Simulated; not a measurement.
All-electron atom: the palladium ion Pd4+ in [Kr] 4d6. Calculated with a radial shooting solver on a logarithmic mesh with Libxc functionals: scalar-relativistic Kohn-Sham, PBE, spin-polarised, spherical densities, point nucleus; open shells are filled with parallel spins first (spin-orbit coupling, left out, can overturn this in heavy ions).

Unscreened Slater integrals over Kohn-Sham orbitals (eV). They are taken over the spin-up orbitals. Empty in this configuration: 5s.

| integral | value |
|---|---|
| F0(4d,4d) | 19.726 |
| F2(4d,4d) | 10.036 |
| F4(4d,4d) | 6.6339 |
| F0(4d,4p) | 21.598 |
| F2(4d,4p) | 10.885 |
| G1(4d,4p) | 13.752 |
| G3(4d,4p) | 8.4725 |
| F0(4d,4s) | 22.260 |
| G2(4d,4s) | 10.234 |
| F0(4d,5s) | 13.116 |
| G2(4d,5s) | 2.1607 |
| F0(4p,4p) | 24.148 |
| F2(4p,4p) | 12.730 |
| F0(4p,4s) | 25.099 |
| G1(4p,4s) | 17.092 |
| F0(4p,5s) | 13.556 |
| G1(4p,5s) | 1.1120 |
| F0(4s,4s) | 26.191 |
| F0(4s,5s) | 13.704 |
| G0(4s,5s) | 0.75102 |
| F0(5s,5s) | 10.999 |

Derived for the open shells (J is the average intra-shell exchange parameter used in DFT+U). 4d: Racah B = F2/49 - 5 F4/441 = 0.1296 eV, C = 35 F4/441 = 0.5265 eV, C/B = 4.06, F4/F2 = 0.661, J = (F2 + F4)/14 = 1.191 eV.

Cost: the calculation behind this needed 0.22 s (wall time) on one thread (processor not recorded).
